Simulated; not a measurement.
Program: an electronic-structure code.

Input file:

```yaml
crystal:
  periodic: [false, false, false]
  atoms:
    - { symbol: Si, position_ang: [0.662302, -0.050774, -0.168269] }
    - { symbol: H, position_ang: [1.276891, 0.123359, 1.150563] }
    - { symbol: F, position_ang: [1.740894, 0.149491, -1.331537] }
    - { symbol: F, position_ang: [-0.507678, 1.018891, -0.406162] }
    - { symbol: F, position_ang: [0.02983, -1.509984, -0.327872] }
    - { symbol: Si, position_ang: [-3.022184, 0.056765, 1.360488] }
    - { symbol: H, position_ang: [-2.995669, -0.708845, 0.082089] }
    - { symbol: H, position_ang: [-4.114013, -0.465921, 2.234799] }
    - { symbol: H, position_ang: [-3.249245, 1.505828, 1.092653] }
    - { symbol: H, position_ang: [-1.717828, -0.11881, 2.070748] }
basis:
  gaussian: { orbitals: def2-SVP }
hamiltonian:
  xc: pbe0
  dispersion: d4
neb:
  order_check: false
  images: 8
  f_tol: 0.03
  max_iterations: 8
  climbing: false
  final_atoms:
    - { symbol: Si, position_ang: [-0.52134548, -0.24364229, -0.59338182] }
    - { symbol: H, position_ang: [0.13159783, 0.53810812, 2.61734531] }
    - { symbol: F, position_ang: [0.79369876, -0.00981813, 0.30671771] }
    - { symbol: F, position_ang: [-0.45528288, 0.82566983, -1.79158405] }
    - { symbol: F, position_ang: [-0.37246878, -1.70064026, -1.25560621] }
    - { symbol: Si, position_ang: [-2.48930006, -0.05095653, 0.62895976] }
    - { symbol: H, position_ang: [-3.63011931, -0.31444812, -0.29534754] }
    - { symbol: H, position_ang: [-2.47459616, -1.05740296, 1.72829742] }
    - { symbol: H, position_ang: [-2.58322716, 1.32994879, 1.18186698] }
    - { symbol: H, position_ang: [-0.29565677, 0.68318154, 3.23023245] }
  initial_path:
    images:
      - { positions_ang: [[0.662302, -0.050774, -0.168269], [1.276891, 0.123359, 1.150563], [1.740894, 0.149491, -1.331537], [-0.507678, 1.018891, -0.406162], [0.02983, -1.509984, -0.327872], [-3.022184, 0.056765, 1.360488], [-2.995669, -0.708845, 0.082089], [-4.114013, -0.465921, 2.234799], [-3.249245, 1.505828, 1.092653], [-1.717828, -0.11881, 2.070748]] }
      - { positions_ang: [[0.51362955, -0.03871176, -0.13391618], [0.99628336, 0.09610768, 1.29403702], [1.68435404, 0.11796497, -1.16018163], [-0.56475345, 1.08137373, -0.43423364], [-0.14543092, -1.46214919, -0.37424103], [-2.88143032, 0.04348725, 1.23781168], [-3.03758163, -0.75435744, 0.06168441], [-3.73822713, -0.46107897, 2.22701168], [-3.18079302, 1.47010226, 1.00812565], [-1.54275049, -0.09273853, 2.03140202]] }
      - { positions_ang: [[0.36495711, -0.02664953, -0.09956336], [0.71567572, 0.06885635, 1.43751105], [1.62781408, 0.08643895, -0.98882626], [-0.62182891, 1.14385645, -0.46230527], [-0.32069184, -1.41431439, -0.42061005], [-2.74067664, 0.0302095, 1.11513536], [-3.07949425, -0.79986987, 0.04127982], [-3.36244126, -0.45623693, 2.21922436], [-3.11234104, 1.43437653, 0.92359829], [-1.36767297, -0.06666706, 1.99205605]] }
      - { positions_ang: [[0.21628466, -0.01458729, -0.06521054], [0.43506808, 0.04160503, 1.58098507], [1.57127412, 0.05491292, -0.81747088], [-0.67890436, 1.20633918, -0.49037691], [-0.49595276, -1.36647958, -0.46697908], [-2.59992297, 0.01693175, 0.99245904], [-3.12140688, -0.84538231, 0.02087524], [-2.98665539, -0.4513949, 2.21143704], [-3.04388906, 1.39865079, 0.83907094], [-1.19259546, -0.04059559, 1.95271007]] }
      - { positions_ang: [[0.06761221, -0.00252506, -0.03085772], [0.15446044, 0.0143537, 1.7244591], [1.51473416, 0.02338689, -0.64611551], [-0.73597981, 1.2688219, -0.51844854], [-0.67121368, -1.31864478, -0.5133481], [-2.45916929, 0.00365401, 0.86978273], [-3.1633195, -0.89089475, 0.00047065], [-2.61086951, -0.44655286, 2.20364973], [-2.97543707, 1.36292506, 0.75454358], [-1.01751794, -0.01452412, 1.9133641]] }
      - { positions_ang: [[-0.06390418, -0.02395487, -0.07809248], [0.02720564, 0.06043694, 1.88743491], [1.40949024, 0.00568588, -0.46408721], [-0.73015813, 1.24735289, -0.67238433], [-0.71591354, -1.3398288, -0.61642968], [-2.39995996, -0.00831505, 0.78850181], [-3.23381398, -0.84707287, -0.04146675], [-2.42871209, -0.51227308, 2.14737177], [-2.90143509, 1.34338292, 0.76445625], [-0.85949891, 0.07458606, 2.0421957]] }
      - { positions_ang: [[-0.1782645, -0.07887672, -0.20691481], [0.05330369, 0.17985473, 2.06991251], [1.25554237, 0.00180988, -0.27138598], [-0.66143932, 1.14193212, -0.95218426], [-0.63005235, -1.43003167, -0.77622381], [-2.42229498, -0.01897542, 0.7486163], [-3.33289031, -0.71391669, -0.10493694], [-2.4401831, -0.64855555, 2.04260318], [-2.82188311, 1.34002439, 0.86880893], [-0.71853838, 0.22673493, 2.33920489]] }
      - { positions_ang: [[-0.29262483, -0.13379858, -0.33573715], [0.07940174, 0.29927253, 2.25239011], [1.1015945, -0.00206612, -0.07868475], [-0.59272051, 1.03651136, -1.23198419], [-0.54419116, -1.52023453, -0.93601794], [-2.44463001, -0.02963579, 0.70873078], [-3.43196664, -0.5807605, -0.16840714], [-2.45165412, -0.78483802, 1.9378346], [-2.74233113, 1.33666586, 0.97316161], [-0.57757784, 0.3788838, 2.63621407]] }
      - { positions_ang: [[-0.40698515, -0.18872044, -0.46455948], [0.10549978, 0.41869032, 2.43486771], [0.94764663, -0.00594212, 0.11401648], [-0.5240017, 0.9310906, -1.51178412], [-0.45832997, -1.6104374, -1.09581208], [-2.46696503, -0.04029616, 0.66884527], [-3.53104298, -0.44760431, -0.23187734], [-2.46312514, -0.92112049, 1.83306601], [-2.66277914, 1.33330733, 1.07751429], [-0.4366173, 0.53103267, 2.93322326]] }
      - { positions_ang: [[-0.52134548, -0.24364229, -0.59338182], [0.13159783, 0.53810812, 2.61734531], [0.79369876, -0.00981813, 0.30671771], [-0.45528288, 0.82566983, -1.79158405], [-0.37246878, -1.70064026, -1.25560621], [-2.48930006, -0.05095653, 0.62895976], [-3.63011931, -0.31444812, -0.29534754], [-2.47459616, -1.05740296, 1.72829742], [-2.58322716, 1.32994879, 1.18186698], [-0.29565677, 0.68318154, 3.23023245]] }
  n_images: 5
```

Command:

```bash
$ dft run input.yaml --threads 2 --pin off --max-ram 3072MiB --backend cpu --events-out ev --progress --plain --runs-dir out
```

**Question.** Does this input run?

**Answer.** The program refused the input.

```
Error: YAML parse error: error: line 48 column 3: unknown field `n_images`, expected one of images, spring, climbing, order_check, relax_end_points, f_tol, exx_force_gate, max_iterations, max_displacement, density_extrapolation, optimiser, initial_path, freeze_fraction, magnetization_jump, magnetization_bend, levels_near_fermi, parallel_images, constraints, final_atoms
  --> <input>:48:3
   |
46 |       - { positions_ang: [[-0.40698515, -0.18872044, -0.46455948], …
47 |       - { positions_ang: [[-0.52134548, -0.24364229, -0.59338182], …
48 |   n_images: 5
   |   ^ unknown field `n_images`, expected one of images, spring, climbing, order_check, relax_end_points, f_tol, exx_force_gate, max_iterations, max_displacement, density_extrapolation, optimiser, initial_path, freeze_fraction, magnetization_jump, magnetization_bend, levels_near_fermi, parallel_images, constraints, final_atoms
```

Run time: a run of the PBE0-D4/def2-SVP path search behind this (10 atoms in its input) lasted 0.05 s of wall time on 2 threads of Intel Xeon Platinum 8259CL (Skylake/Cascade Lake). The host was shared, and the program was a development build.
